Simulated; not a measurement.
A set of 12 reactions (redistribution), with CCSD(T)/CBS values in kJ/mol:

```json
{"reaction": "`C[SiH](O)[SiH2]O` + `N[SiH]([SiH3])Cl` → `C[SiH](N)O` + `O[SiH2][SiH]([SiH3])Cl`", "ΔE": "-19.9"}
{"reaction": "`[CH3][AlH][SH]` + `[SeH][SiH2]Br` → `[CH3][Al]([SH])[Br]` + `[SiH3][SeH]`", "ΔE": "-74.7"}
{"reaction": "`C[O][Ge][NH2]` + `C[S][Mg][Cl]` → `C[O][Ge][S]C` + `[NH2][Mg][Cl]`", "ΔE": "25.7"}
{"reaction": "`[OH][Ge]([Cl])([Cl])[Cl]` + `[OH][Ga]([F])[SH]` → `[SH][Ge]([Cl])([Cl])[Cl]` + `[OH][Ga]([OH])[F]`", "ΔE": "25.6"}
{"reaction": "`[Cl][InH][SeH]` + `CO[Si](C)(N)F` → `[NH2][InH][Cl]` + `CO[Si](C)(F)[SeH]`", "ΔE": "104.1"}
{"reaction": "`[OH][Zr]([OH])([Cl])[Cl]` + `BOC(C)C` → `CC(C)[O][Zr]([OH])([OH])[Cl]` + `BCl`", "ΔE": "75.3"}
{"reaction": "`C[O][Ga]([OH])[SH]` + `CC(C)[Si](Cl)(Cl)Cl` → `C[CH](C)[Ga]([OH])[SH]` + `CO[Si](Cl)(Cl)Cl`", "ΔE": "-35.0"}
{"reaction": "`C[Se][SiH3]` + `[AlH2][BH][GeH3]` → `C[Se][BH][AlH2]` + `[SiH3][GeH3]`", "ΔE": "-68.5"}
{"reaction": "`[CH3][AlH][SH]` + `C[CH2][AlH][I]` → `[CH3][AlH][I]` + `C[CH2][AlH][SH]`", "ΔE": "1.3"}
{"reaction": "`[NH2][In]([NH2])[SH]` + `[NH2][GeH2][F]` → `[NH2][In]([NH2])[NH2]` + `[F][GeH2][SH]`", "ΔE": "57.1"}
{"reaction": "`[K][Br]` + `FC([SiH3])Cl` → `[Cl][K]` + `FC([SiH3])Br`", "ΔE": "12.7"}
{"reaction": "`C[N](C)[Sn]([OH])([N](C)C)[N](C)C` + `CO[Si](N)(F)[SiH3]` → `C[N](C)[Sn]([F])([N](C)C)[N](C)C` + `CO[Si](N)(O)[SiH3]`", "ΔE": "5.1"}
```

Calculated with an electronic-structure code (gas phase, PBE0-D4/def2-TZVP geometries, no zero-point term in ΔE). CBS: MP2 limit from def2 TZ/QZ plus the TZ coupled-cluster correction, frozen cores. This one scheme is used for every species. Functionals use def2-TZVPP. B3LYP here is the variant with VWN-RPA as its local correlation; programs differ in this. def2 core potentials past Kr. For Br, Ga, Ge, I, In, K, Mg, Se, Sn, Zr outer-core shells are correlated without core-valence functions, which leaves a few kJ/mol of doubt a bond. Scalar relativity is left out up to krypton. Each species was taken in one conformer, which may not be the lowest.

Problem. Give the mean, mean absolute and largest difference (level minus CCSD(T)/CBS, kJ/mol) for: r2SCAN-D4, PBE0-D4, B3LYP-D4, ωB97X-V, B2PLYP, PBE0, B3LYP, HF/def2-TZVPP, SCS-MP2/def2-TZVPP, CCSD/def2-TZVPP, SCS-MP2/def2-QZVPP, HF/CBS(def2), MP2/CBS(def2), CCSD/CBS(def2). (An estimate is asked.)

Solution. The calculation gave: 
```
             level  mean  mean absolute  largest
         r2SCAN-D4   1.0            3.2     -6.1
           PBE0-D4   1.5            3.1      7.3
          B3LYP-D4   0.9            2.7      5.7
           ωB97X-V   2.6            3.1      8.3
            B2PLYP   1.6            2.3      6.2
              PBE0   2.3            3.6      8.1
             B3LYP   2.2            2.9     10.1
     HF/def2-TZVPP   8.7           10.4     25.8
SCS-MP2/def2-TZVPP   1.4            2.8      7.6
   CCSD/def2-TZVPP   2.1            3.0      6.7
SCS-MP2/def2-QZVPP   0.7            1.6      3.9
      HF/CBS(def2)   8.3           10.2     25.3
     MP2/CBS(def2)  -0.6            1.4     -4.4
    CCSD/CBS(def2)   1.1            1.6      5.0
```

The largest T1 diagnostic in the set is 0.016, for `[OH][Zr]([OH])([Cl])[Cl]` (customary mark 0.02).

CCSD(T)/CBS is a level of theory with its own doubt, and the functionals carry their triple-zeta basis error, so these figures describe this set and don't rank the functionals.

Wall-clock times of runs on species here (2 to 30 atoms): PBE0-D4/def2-TZVPP single point (47 runs), 0.55 to 12 s each on 2 to 11 threads, plus one NVIDIA H100 GPU for 9 of the runs; r2SCAN-D4/def2-TZVPP single point (47 runs), 1.1 to 18 s each on 2 to 11 threads, plus one NVIDIA H100 GPU for 9 of the runs; wB97X-V/def2-TZVPP single point (47 runs), 1.5 to 22 s each on 2 to 11 threads, plus one NVIDIA H100 GPU for 9 of the runs; MP2/def2-QZVPP single point (41 runs), 4.5 to 55 s each on 2 to 11 threads, plus one NVIDIA H100 GPU for 10 of the runs; PBE0-D4/def2-TZVP relaxation (47 runs), 3.1 s to 3 min each on 2 to 11 threads, plus one NVIDIA H100 GPU for 10 of the runs; PBE0-D4/def2-TZVP vibrational analysis (32 runs), 3.1 s to 6.4 min each on 2 to 4 threads, plus one NVIDIA H100 GPU for one of the runs. They ran on various AMD EPYC, Arm Neoverse and Intel Xeon processors (where recorded). Some hosts and some GPUs were shared with other jobs. The program was a development build.
